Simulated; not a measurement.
Reactions of C3H9P, SMILES `CP(C)C`.

Computed with an electronic-structure code on PBE0-D4/def2-TZVP structures; ΔE is electronic, products minus reactants. CBS: MP2 limit from def2 TZ/QZ plus the TZ coupled-cluster correction, frozen cores. This one scheme is used for every species, atoms too. DFT in def2-TZVPP. Open shells (•) are unrestricted, without spin–orbit coupling. Spin–orbit coupling would lower the free atoms: a little for C. Elements past krypton have def2 core potentials. Bonds to Mo are less sure, by a few kJ/mol each and by 10 to 20 or more in all where they break to atoms, as the def2 sets lack core-valence functions. Each species was taken in one conformer, which may not be the lowest.

```
                                                                                    reaction  PBE-D4 (kcal/mol)  PBE0-D4 (kcal/mol)  CCSD(T)/CBS(def2) (kcal/mol)
                                                        `CP(C)C` → `[CH2]` (triplet) + `CPC`              111.6               109.5                         110.5
                                                                 `CP(C)C` + H₂ → `CPC` + CH₄               -9.7               -10.4                          -9.8
`CP(C)C` + `[OH][Mo]([OH])([F])([F])([F])[Cl]` → `C[O][Mo]([OH])([F])([F])([F])[Cl]` + `CPC`                7.8                 8.2                           7.1
                             `CP(C)C` + `O[SiH](O)N[SiH2]F` → `CN([SiH2]F)[SiH](O)O` + `CPC`               16.1                16.3                          17.2
                                                                 `CP(C)C` → 3 C• + 9 H• + P•             1154.1              1143.1                        1138.0
                                       `CP(C)C` + `CO[Si](F)(F)S` → `CO[Si](F)(F)SC` + `CPC`                7.8                 8.2                           8.9
                                             `CP(C)C` + `B1B[SiH2]1` → `CB1B[SiH2]1` + `CPC`               -7.4                -7.2                          -5.2
```

Largest T1 diagnostic: 0.025, for `[OH][Mo]([OH])([F])([F])([F])[Cl]`, so its coupled-cluster energy is less sure.

Wall times of runs on species here (2 to 15 atoms): PBE-D4/def2-TZVPP single point (13 runs), 0.1 to 16 s each on 2 to 4 threads, plus one NVIDIA H100 GPU for 5 of the runs; PBE0-D4/def2-TZVP vibrational analysis (9 runs), 0.15 s to 4.9 min each on 2 to 4 threads, plus one NVIDIA H100 GPU for one of the runs. They ran on various AMD EPYC and Arm Neoverse processors (where recorded). Some hosts and some GPUs were shared, and the program was a development build.
